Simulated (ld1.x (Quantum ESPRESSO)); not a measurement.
# Configuration tests for astatine (TM semilocal)

| Item | Value |
| --- | --- |
| Element | At (Z = 85) |
| Generator | ld1.x (Quantum ESPRESSO) 7.5 |
| Type | norm-conserving Troullier–Martins (semilocal form) |
| Functional | PBE |
| Relativity | scalar-relativistic |
| Frozen core | [Xe] 4f14 5d10 |
| Valence charge | 7 |
| Reference configuration | 6s2 6p5 |
| Partial waves | 6p (bound): rc 2.10 bohr; 6d channel at -0.2 Ry: rc 2.25 bohr; 6s (bound): rc 1.60 bohr |
| Local potential | the s channel |
| Core correction | Bessel-smoothed model core inside 1.15 bohr |

Energies are relative to the spin-unpolarised reference configuration 6s2 6p5; without spin polarisation the order of configurations can differ from experiment.

Q: Give the all-electron excitation energy and the error of the potential for: 6s2 6p4; 6s2 6p3; 6s2 6p2; 6s1 6p5; 6s2 6p5.3; 6s1 6p6; 6s2 6p1.

A:

```csv
valence configuration,charge,ΔE all-electron (eV),error AE − PS (meV)
6s2 6p4,+1,10.484,-8.0
6s2 6p3,+2,29.187,-37
6s2 6p2,+3,56.813,-117
6s1 6p5,+1,24.023,-44
6s2 6p5.3,-0.3,-1.676,+0.7
6s1 6p6,0,12.865,-29
6s2 6p1,+4,93.928,-293
```

Levels in the configuration 6s2 6p5.3:

| level | all-electron (eV) | pseudo (eV) |
| --- | --- | --- |
| 6s | -17.049 | -17.048 |
| 6p | -4.528 | -4.528 |

The calculation behind this took 1.5 s on one thread (processor not recorded).
